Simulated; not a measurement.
GeO, triplet, at a GFN2-xTB geometry (the spin is typed, not shown lowest).

The program was given this input:
Input:
```yaml
crystal:
  periodic: [false, false, false]
  atoms:
    - {symbol: Ge, position_ang: [-0.00000000, -0.00000000, -0.33477338]}
    - {symbol: O, position_ang: [0.00000000, 0.00000000, 1.33909353]}
basis:
  gaussian:
    orbitals: 3-21G.json
hamiltonian:
  xc: pbe
magnetization: {spin_polarized: true, initial_magnetization: 2}
```
The basis file holds 3-21G in the JSON format of the Basis Set Exchange.

Question: What does this run give for the number of basis functions, total energy, <S^2>?

Answer: 
- number of basis functions: 32
- total energy: -2141.246136 Ha
- <S^2>: 2.002
